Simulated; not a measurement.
All-electron atom: the technetium ion Tc22+ in [Ne] 3s1.75 3p6 3d3.25 (fractional occupations, a model configuration).

Calculated with a radial shooting solver on a logarithmic mesh with Libxc functionals: scalar-relativistic Kohn-Sham, PBE, spin-polarised, spherical densities, finite nucleus; open shells are filled with parallel spins first (spin-orbit coupling, left out, can overturn this in heavy ions); Fermi nuclear charge, rms radius 4.4112 fm.

Energy parts (hartree):
total: -4001.83065
kinetic: 4141.53389
electron-nucleus: -8969.94687
Hartree: 926.83449
exchange-correlation: -100.25216

Orbitals (lengths in bohr, moments of r in powers of bohr; r(max) is where P^2 peaks):
orbital,occ.,eigenvalue (hartree),<r^2>,<1/r>,r(max)
1s up,1,-798.4745,0.001587,44.70,0.02228
1s down,1,-798.4582,0.001587,44.70,0.02228
2s up,1,-140.6901,0.02609,10.13,0.1260
2s down,1,-140.3797,0.02601,10.15,0.1258
2p up,3,-129.3258,0.02050,9.828,0.1007
2p down,3,-129.0914,0.02043,9.843,0.1006
3s up,1,-45.92640,0.1685,3.804,0.3561
3s down,0.75,-45.52837,0.1697,3.785,0.3567
3p up,3,-42.22104,0.1647,3.666,0.3457
3p down,3,-41.81255,0.1661,3.646,0.3465
3d up,3.25,-36.79528,0.1370,3.486,0.2837
3d down,0,-36.31633,0.1386,3.472,0.2848
4s up,0,-21.96220,0.6655,1.871,0.7604
4s down,0,-21.82800,0.6707,1.862,0.7632
4p up,0,-20.53315,0.6888,1.805,0.7712
4p down,0,-20.39925,0.6948,1.796,0.7745

The highest occupied level is 3d up at -1001.3 eV. The density falls to 0.001 e/bohr^3 at r = 1.11 bohr. The electron density at the nucleus is 1.021e+05 e/bohr^3 (large components only). The spin density at the nucleus is 259.4 e/bohr^3 (1s 0.6, 2s -16.6, 3s 275.4). Spin moment in Bohr magnetons: 3.5.

Cost: the calculation behind this took 0.14 s of wall time on one thread (processor not recorded).
